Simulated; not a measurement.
The cluster Ga₇Sb₇. Total charge 0; singlet. Geometry r2SCAN-D4/def2-SVP, basis def2-TZVP.

```xyz
14

Ga   -1.309   -0.659    2.423
Ga    1.028    1.915    2.418
Ga    2.717    1.756   -2.172
Ga   -1.954    1.386    0.638
Ga   -1.576   -1.608   -1.340
Ga    0.515   -0.049   -2.301
Ga    1.687    0.281    0.544
Sb   -3.205   -0.949    0.594
Sb    0.185    2.231   -0.706
Sb    3.031   -0.957   -1.420
Sb   -1.453   -0.861   -3.755
Sb    0.796   -2.637   -0.446
Sb    1.101   -1.697    2.262
Sb   -1.564    1.847    3.259
```

| run | HOMO (eV) | LUMO (eV) |
| --- | --- | --- |
| A | -4.88 | -3.37 |
| B | -4.63 | -3.79 |
| C | -5.05 | -3.31 |
| D | -4.47 | -3.71 |

In the def2 sets Sb takes a core potential; there is no spin–orbit coupling. B3LYP takes the VWN-RPA correlation. Single mean-field runs in def2-TZVP are fitted with def2-universal-jkfit. The structure comes from a short search, and lower isomers may exist.

Question: The runs used B3LYP, PBE, PBE0, r2SCAN. Estimate which is which.

Answer: A B3LYP (20 % exact exchange); B r2SCAN (0 % exact exchange); C PBE0 (25 % exact exchange); D PBE (0 % exact exchange). Exact exchange lowers occupied and raises empty levels; among semilocal functionals meta-GGAs tend to open the gap a little, and such runs are hard to tell apart. The gap grows from 0.76 eV (PBE) to 1.74 eV (PBE0). The restricted singlet is unstable towards broken spin symmetry in Hartree–Fock (as tested in another run); at B3LYP-D4/def2-TZVP, r2SCAN-D4/def2-TZVP, PBE0-D4/def2-TZVP, PBE-D4/def2-TZVP this wasn't settled.

Wall times with 14 atoms in the input: r2SCAN-D4/def2-TZVP single point, 6 s; PBE0-D4/def2-TZVP single point, 6.5 s; B3LYP-D4/def2-TZVP single point, 7 s; PBE-D4/def2-TZVP single point, 8.1 s. They ran on one NVIDIA H100 GPU, with 2 threads of AMD EPYC 7R13. The times give a sense of scale, and aren't a controlled comparison. The hosts and some GPUs were shared with other jobs. The program was a development build.
